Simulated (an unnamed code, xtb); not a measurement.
One start relaxed at several levels (xtb for GFN2-xTB, else the unnamed code in def2-TZVP; the unnamed code runs restricted): GeF2(CH3)2, start shape: square planar, trans C/F, C/F.

```xyz
11

Ge     0.6415    -0.5811     0.2646
C      0.5401     0.8320    -1.0325
H      0.8385     1.7727    -0.5697
H      1.2071     0.6098    -1.8654
H     -0.4827     0.9164    -1.3993
C     -1.1825    -0.2502     0.7676
H     -1.8454    -0.8606     0.1545
H     -1.3222    -0.5056     1.8180
H     -1.4161     0.8036     0.6163
F      0.7331    -1.8572     1.4359
F      2.2887    -0.8799    -0.1898
```
Charge 0, spin multiplicity 1.

Bonds are judged by distance (1.2 times the sum of covalent radii, 1.32 for bridging hydrogen, 1.5 where pieces are held stiffly; atoms across a flat four-ring of two O, N, S or halogen bridges, and doubly bridged s-block atoms, are not joined).

| level | first stationary point | lowering from it (kcal/mol) | final structure | point group | C–Ge bonds (Å) | F–Ge bonds (Å) | C–H bonds (Å) | lowest mode (cm⁻¹) | rough cost (core-s, shared machine) |
|---|---|---|---|---|---|---|---|---|---|
| GFN2-xTB | minimum | 0.0 | same bonds, four-coordinate with largest angles of 129° and 106° | C2 | 1.982 | 1.760 | 1.085 to 1.087 | 55 | - |
| PBE | minimum | 0.0 | same bonds, four-coordinate with largest angles of 122° and 107° | C2v | 1.945 | 1.762 | 1.097 to 1.098 | 89 | 300 |
| PBE0 | minimum | 0.0 | ? | C2v | ? | ? | ? | 95 | 800 |

Problem. Estimate the withheld PBE0 entries.

Solution. 
- PBE0, final structure: same bonds, four-coordinate with largest angles of 121° and 108°
- PBE0, C–Ge bonds (Å): 1.927
- PBE0, F–Ge bonds (Å): 1.737
- PBE0, C–H bonds (Å): 1.090 to 1.091
